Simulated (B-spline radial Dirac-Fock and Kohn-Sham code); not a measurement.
## Internal conversion coefficients of Rf at 526 keV

Z = 104 (rutherfordium), transition energy 526 keV. Method: a Dirac-Hartree-Slater potential of the neutral atom with a Latter tail (no hole, which puts coefficients of high multipoles low close above an edge), finite nucleus with surface currents. Computed with a radial B-spline solver. Subshells that would emit electrons below 1 keV are left out.

Input file task.json (cfg lists n, l and occupation; rrms is the nuclear radius in fm):

```json
{"items": [{
  "Z": 104,
  "q": 0,
  "cfg": [[1, 0, 2], [2, 0, 2], [2, 1, 6], [3, 0, 2], [3, 1, 6], [3, 2, 10], [4, 0, 2], [4, 1, 6], [4, 2, 10], [4, 3, 14], [5, 0, 2], [5, 1, 6], [5, 2, 10], [5, 3, 14], [6, 0, 2], [6, 1, 6], [6, 2, 2], [7, 0, 2]],
  "A": 267,
  "rrms": 5.9532,
  "do": "conversion",
  "gamma": [526.0],
  "edges": {"K": 157686.37, "L1": 31035.34, "L2": 30163.57, "L3": 22907.42, "M1": 8160.4, "M2": 7738.15, "M3": 6009.08, "M4": 5335.98, "M5": 5013.52, "N1": 2236.96, "N2": 2034.32, "N3": 1554.25, "N4": 1232.73, "N5": 1149.17, "N6": 724.29, "N7": 700.32, "O1": 534.75, "O2": 447.75, "O3": 318.25, "O4": 190.03, "O5": 170.95, "P1": 82.15}
}]}
```

Run with: `python xray2_run.py task.json out`

```
subshell  electron energy (keV)        E2        E3       E5        M2      M5
       K                 368.31    0.0417     0.100    0.422     0.985    4.64
      L1                 494.96    0.0109    0.0460    0.506     0.263    3.81
      L2                 495.84    0.0188     0.129     2.09    0.0534    1.52
      L3                 503.09   0.00338    0.0153    0.219   0.00978    3.08
      M1                 517.84   0.00284    0.0131    0.164    0.0680    1.18
      M2                 518.26   0.00526    0.0374    0.654    0.0153   0.486
      M3                 519.99   0.00102   0.00472   0.0712   0.00303    1.09
      M4                 520.66  1.78e-05  0.000106   0.0210  6.13e-05  0.0360
      M5                 520.99  6.46e-06  6.92e-05  0.00521  4.22e-06  0.0273
   total                           0.0874     0.368     4.52      1.43    17.0
```

Question: For a pure E5 transition, what fraction of decays emits a photon?

Answer: 1/(1 + α) = 0.181 with the total α = 4.52; the total includes the outer subshells that are not listed.
